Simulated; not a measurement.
`CB[SiH]1C[SiH2]1` + `O[SiH](O)F` → `CBO[SiH](O)F` + `C1[SiH2][SiH2]1`  (cleavage of the B–Si bond)

Calculated with an electronic-structure code (gas phase, PBE0-D4/def2-TZVP geometries, no zero-point term in ΔE). CCSD(T)/CBS adds triple-zeta CCSD(T) − MP2 to the extrapolated MP2 energy (def2 sets, frozen cores). This one scheme is used for every species. DFT in def2-TZVPP. B3LYP here is the variant with VWN-RPA as its local correlation; programs differ in this. Each species was taken in one conformer, which may not be the lowest.

`CB[SiH]1C[SiH2]1`:

```xyz
14

C     0.502   -1.013   -1.997
B     0.351    0.140   -0.926
Si    1.176    0.067    0.833
C     0.027    1.069    1.941
Si   -1.188    0.306    0.708
H    -0.425   -1.126   -2.571
H     0.747   -1.991   -1.576
H     1.279   -0.759   -2.726
H     0.088    1.258   -1.301
H     1.399   -1.265    1.484
H    -0.046    0.772    2.983
H     0.106    2.149    1.834
H    -2.106    1.260    0.051
H    -1.910   -0.865    1.263
```

`O[SiH](O)F`:

Cartesian coordinates in Å:
```
O -1.046 0.817 0.293
Si 0.059 -0.211 -0.320
O 1.529 0.247 0.182
F -0.308 -1.678 0.187
H -1.955 0.523 0.365
H 0.091 -0.260 -1.788
H 1.630 0.562 1.081
```

`CBO[SiH](O)F`:

```xyz
12

C    -0.354   -1.892   -1.211
B    -0.557   -0.838   -0.083
O     0.147    0.326   -0.088
Si    0.163    1.628    0.900
O     1.685    2.022    1.288
F    -0.525    2.801    0.080
H    -0.056   -2.853   -0.776
H     0.382   -1.600   -1.961
H    -1.309   -2.089   -1.711
H    -1.337   -1.027    0.818
H    -0.581    1.411    2.146
H     2.343    2.113    0.598
```

`C1[SiH2][SiH2]1`:

Cartesian coordinates in Å:
```
C 0.126 -0.790 0.581
Si 1.044 0.517 -0.444
Si -1.182 0.347 -0.190
H 0.164 -1.816 0.222
H 0.246 -0.745 1.661
H 1.731 0.029 -1.663
H 1.845 1.503 0.318
H -1.930 1.215 0.749
H -2.044 -0.259 -1.232
```

| level | ΔE (eV) |
| --- | --- |
| r2SCAN-D4 | -0.99 |
| B3LYP-D4 | -1.17 |
| CCSD/def2-TZVPP | -1.22 |
| SCS-MP2/def2-QZVPP | -1.15 |

What does CCSD(T)/CBS give? (Estimate.)

The calculation gave: -1.06 eV. The listed levels differ from it by 0.07, -0.11, -0.16, -0.09 eV.

Largest T1 diagnostic among the species: 0.013.

From PBE to PBE0 (25 % exact exchange), in def2-TZVPP and without D4, ΔE moves by −0.14 eV. The D4 term adds +0.09 eV with B3LYP and +0.05 eV with PBE0; it sums over pairs of atoms, weighted by their polarisabilities, and B3LYP, whose exchange is more repulsive, gets the larger term. In def2-TZVPP, CCSD(T) changes the Hartree–Fock value by +0.82 eV (the triples alone add +0.14 eV) and MP2 changes it by +0.91 eV.

CCSD(T)/CBS has its own doubt, a few kJ/mol and more with outer-core shells, so smaller differences from it don't rank the levels.

Wall-clock times of runs on species here (7 to 14 atoms): PBE0-D4/def2-TZVPP single point (4 runs), 1.7 to 4.3 s each on 2 to 4 threads; r2SCAN-D4/def2-TZVPP single point (4 runs), 2.5 to 7 s each on 2 to 4 threads; CCSD(T)/def2-QZVPP single point, 5.5 s on one NVIDIA H100 GPU, with 2 threads; MP2/def2-QZVPP single point (3 runs), 14 to 40 s each on 2 to 4 threads; PBE0-D4/def2-TZVP vibrational analysis (2 runs), 54 to 73 s each on 2 threads; CCSD(T)/def2-TZVPP single point (4 runs), 2.9 s to 14 min each on 2 to 4 threads, plus one NVIDIA H100 GPU for one of the runs. They ran on various AMD EPYC and Arm Neoverse processors (where recorded). Some hosts and some GPUs were shared, so the times are rough. The program was a development build.
